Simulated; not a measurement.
Values are calculated unless marked as measured or tabulated.
U X, configuration [Hg] 6p3. Level of theory: Dirac Kohn-Sham, PBE, spin-unpolarised, spherical densities, finite nucleus; open shells are shared between the two j in proportion to 2j + 1; Fermi nuclear charge, rms radius 5.8571 fm (a radial shooting solver on a logarithmic mesh with Libxc functionals).

Normalised radial functions P(r) = r R(r) (large component), r in bohr:

r            5p3/2
0.0008425   0.0022
0.001124    0.0037
0.001499    0.0063
0.001999    0.0106
0.002688    0.0180
0.003585    0.0297
0.004781    0.0482
0.006377    0.0768
0.008505    0.1191
0.01134     0.1780
0.01513     0.2529
0.02018     0.3340
0.02691     0.3948
0.0359      0.3881
0.04788     0.2561
0.06437    -0.0356
0.08585    -0.3840
0.1145     -0.5575
0.1527     -0.2980
0.2037      0.3391
0.2717      0.7931
0.3624      0.4506
0.4833     -0.5474
0.6446     -1.3119
0.8597     -1.2368
1.156      -0.6386
1.542      -0.1889
2.056      -0.0285
2.743      -0.0018
3.658      0.0000
4.879      0.0000

5p3/2: eigenvalue -317.13 eV, 3 radial nodes at r = 0.0625, 0.177, 0.417 bohr, <r> = 0.766 bohr, 90 % of the charge inside 1.09 bohr.

The calculation behind this took 0.17 s (wall time) on one thread (processor not recorded).
